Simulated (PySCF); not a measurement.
Vertical excitations of a molecule C2H4BFO2 from TDDFT-ωB97X/def2-SVPD (PySCF), as energy in eV (oscillator strength): 3.51 (0.000), 7.24 (0.001), 7.45 (0.013), 7.96 (0.048), 8.27 (0.004), 8.56 (0.173), 8.58 (0.002), 8.98 (0.049), 9.10 (0.105), 9.30 (0.003). Lowest triplet (TDA): 2.88 eV. Coordinates come from a B3LYP-D3(BJ)/def2-SVP optimisation. Other conformers were not sampled.

**Question.** Identify the compound among the candidates.
(A) C=COB(O)F
(B) OB1OC[C@H]1F
(C) CB(F)OC=O
(D) CC(=O)B(O)F

**Answer.** D, CC(=O)B(O)F
